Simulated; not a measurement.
**Abstraction of F: SnH3F + C3H6F → SnH3 + C3H6F2**

Species: SnH3F `[F][SnH3]`, singlet; C3H6F `C[CH]CF`, doublet; SnH3 `[SnH3]`, doublet; C3H6F2 `CC(F)CF`, singlet. A radical takes F: the energy is the difference in strength between the Sn–F bond broken and the C–F bond made.

Shapes, held fixed at every level: PBE0-D4/def2-TZVP. Flexible molecules stand in one conformer, not always the lowest. Programs: an electronic-structure code. The zero-point and thermal change to 298 K, harmonic and unscaled (PBE0-D4/def2-TZVP), is +6.7 kJ/mol.

```csv
level,kind,ΔH(298 K) (kJ/mol),less CCSD(T)/def2-TZVPP,core time (sum over the molecules)
MP2/def2-SVP,perturbation theory,+0.4,-11.9,–
r2SCAN-D4/def2-TZVPP,meta-GGA,+27.3,+15.0,30 s
B3LYP-D4/def2-TZVPP,global hybrid,+22.8,+10.5,23 s
wB97M-V/def2-TZVPP,range-separated hybrid,+11.7,-0.6,60 s
wB97X-V/def2-TZVPP,range-separated hybrid,+20.9,+8.6,45 s
B2PLYP/def2-TZVPP,double hybrid,+22.2,+9.9,29 s
CCSD(T)/def2-SVP,coupled cluster or CI,-2.8,-15.1,33 s
CCSD(T)/def2-TZVPP,coupled cluster or CI,+12.3,0.0,13 min
```

The highest level, CCSD(T)/def2-TZVPP, gives ΔH(298 K) = +12.3 kJ/mol; the levels span -2.8 to +27.3. They disagree on the sign: 7 of 8 are positive. The column of differences is taken from that level and isn't an error. No measured value is set beside it here. Open shells run unrestricted. For atoms past krypton def2 sets carry core potentials with scalar relativity. Outer-core shells of Sn are correlated in most correlated rows, in sets that cover them unevenly. Core time is wall time times threads, on shared x86 and Arm servers, and rough.

Cost: 32 timed runs behind this (inputs of 4 to 11 atoms) took 0.75 s to 1.8 min of wall time each (median 3.4 s), on 2 to 4 threads (processor not recorded). Of these: B3LYP-D4/def2-TZVPP single point (4 runs), 1.2 to 2.6 s each; r2SCAN-D4/def2-TZVPP single point (4 runs), 1.6 to 3.2 s each; wB97M-V/def2-TZVPP single point (4 runs), 3.7 to 7 s each; CCSD(T)/def2-TZVPP single point (4 runs), 7.5 s to 1.8 min each. Each time covers all that its run computed. The program was a development build.
